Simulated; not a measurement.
Saddle point of C2H6O2Si, closed shell (CH₆Si ([CH3][SiH3]) + CO₂ → C₂H₆O₂Si (CC(=O)O[SiH3]); bonds formed: Si1–O6, C2–C7; bonds broken: Si1–C2), PBE0-D4/def2-TZVP structure:

```
11
angstrom
Si -0.8682 -0.2796 -0.7909
C 0.7133 -0.5008 0.6234
H -1.3298 -1.6129 -0.2820
H -0.3253 -0.5524 -2.1377
H -2.1243 0.5041 -0.7004
O 0.0290 1.5163 -0.7852
C 0.3835 1.3513 0.3848
O 0.6173 1.9175 1.3845
H 0.8895 -1.3472 -0.0581
H 1.7299 -0.1406 0.8047
H 0.2852 -0.8553 1.5568
```

Energies are electronic, without zero-point energy. Barriers and step energies count from the start structure reached by relaxing down the imaginary mode; all methods use the PBE0-D4 structures, on which another method's saddle can fall below an end. Program: an electronic-structure code. Basis: def2-TZVPP, with def2-QZVPP for the basis limit. Cores are frozen in the correlated methods. B3LYP uses VWN-RPA correlation. Extrapolation: Hartree–Fock as exp(−7.88 √X), correlation as X^−2.97.

| method | barrier (kJ/mol) | step energy (kJ/mol) |
| --- | --- | --- |
| SPW92 | 190.9 | -58.1 |
| PBE-D4 | 234.2 | -14.8 |
| BLYP-D4 | ? | -10.1 |
| r2SCAN-D4 | 246.7 | -22.6 |
| B97M-V | 266.8 | -16.6 |
| PBE0-D4 | ? | -28.8 |
| B3LYP-D4 | 268.5 | -23.2 |
| r2SCAN0-D4 | 255.3 | -34.1 |
| BHLYP-D4 | 285.5 | -39.8 |
| CAM-B3LYP-D4 | ? | -36.1 |
| wB97X-V | 265.4 | -32.1 |
| wB97M-V | 256.8 | -30.5 |
| B2PLYP | 276.3 | -16.7 |
| PBE-QIDH | 260.8 | -31.2 |
| RPA on PBE | 270.3 | -14.2 |
| HF | 349.6 | -23.7 |
| MP2 | 267.0 | -16.8 |
| CCSD | 284.8 | -27.4 |
| CCSD(T) | 271.6 | -23.0 |

Task: Fill in the withheld barriers. (Judge from chemistry; the value comes from the calculation.)

Result: The calculation gives: CAM-B3LYP-D4 271.4; BLYP-D4 258.7; PBE0-D4 248.3 kJ/mol. Each is the energy of the saddle less that of the start structure, by the same method.

For comparison, the barrier by CCSD(T) at an estimated basis limit (MP2 extrapolated from triple and quadruple zeta, plus CCSD(T) − MP2 in triple zeta) is 266.4 kJ/mol.

No T1 diagnostic of these runs exceeds 0.017.

Labels in which every atom is bracketed show which atoms are joined, not bond orders.

For scale, one of the runs: CCSD(T)/def2-TZVPP, 250 basis functions, launched by `dft run in.yaml --threads 4 --pin off --events-out ev --progress --plain --max-ram 9574MiB`. The run took 3 min on 4 CPU threads of an Arm Neoverse V1 (shared host), with 5.5 GiB of host memory at its peak.
